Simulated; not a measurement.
(1) Predict a relaxed structure of AlH2(nPr) (C3H9Al), charge 0, singlet, at r2SCAN-D4/def2-SVP.

Answers

(1) 
Cartesian coordinates in Å:
```
Al 1.813 -1.167 -1.070
H 1.794 -1.389 -2.649
H 3.217 -1.175 -0.313
C 0.148 -0.815 -0.082
C -0.153 0.691 0.082
C -1.442 0.967 0.852
H 0.202 -1.277 0.923
H -0.707 -1.298 -0.593
H -0.220 1.175 -0.912
H 0.687 1.191 0.600
H -1.394 0.535 1.865
H -1.636 2.048 0.954
H -2.309 0.515 0.341
```
 This is one stationary point.

The r2SCAN-D4/def2-SVP relaxation behind this (13 atoms in its input) took 7.5 s of wall time on 4 threads of Intel Xeon Platinum 8259CL. The host was shared, and the program was a development build.
